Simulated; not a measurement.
Start from `C#C[SiH2]CC` and change one atom or group to get `C#C[SiH2]O`.

PBE0-D4/def2-TZVP geometries, multiplicity 1. Each molecule was computed in one conformer, which needn't be the lowest.

```csv
property,`C#C[SiH2]CC`
LUMO energy (PBE/def2-TZVPP) / eV,-0.95
HOMO energy (ωB97M-V/def2-TZVPP) / eV,-10.25
LUMO energy (B3LYP/def2-TZVPP) / eV,-0.24
HOMO–LUMO gap (PBE/def2-TZVPP) / eV,5.86
size of the dipole moment (B3LYP/def2-TZVPP) / D,0.85
HOMO–LUMO gap (ωB97M-V/def2-TZVPP) / eV,12.10
```

(1) Give the same properties after the change, and the shifts. (An estimate is asked.)

## Answers

(1) The calculation gave: 
```
                                        property  `C#C[SiH2]O`  shift
               LUMO energy (PBE/def2-TZVPP) / eV         -1.50  -0.55
           HOMO energy (ωB97M-V/def2-TZVPP) / eV        -10.54  -0.29
             LUMO energy (B3LYP/def2-TZVPP) / eV         -0.81  -0.57
             HOMO–LUMO gap (PBE/def2-TZVPP) / eV          5.55  -0.31
size of the dipole moment (B3LYP/def2-TZVPP) / D          1.62   0.77
         HOMO–LUMO gap (ωB97M-V/def2-TZVPP) / eV         11.84  -0.26
```

With PBE0 the HOMO falls by 0.28 eV and the LUMO falls by 0.56 eV, so the gap narrows by about 0.28 eV. PBE moves the HOMO by -0.23 eV and ωB97M-V by -0.29 eV. Dipoles are sizes alone; their direction can turn.

B3LYP here is the variant with VWN-RPA as its local correlation; programs differ in this.

Positive LUMOs are unbound, so they and the gaps depend on the basis.

Wall times of runs on species here (8 to 13 atoms): PBE0-D4/def2-TZVPP single point (2 runs), 2.6 to 3.1 s each on 2 to 4 threads; B97M-V/def2-TZVPP single point, 8 s on 2 threads; PBE0-D4/def2-TZVP relaxation (2 runs), 22 to 23 s each on 2 to 4 threads; PBE0-D4/def2-TZVP vibrational analysis, 1.7 min on 2 threads. They ran on Arm Neoverse V1 or Arm Neoverse V2. The hosts were shared with other jobs. The program was a development build.
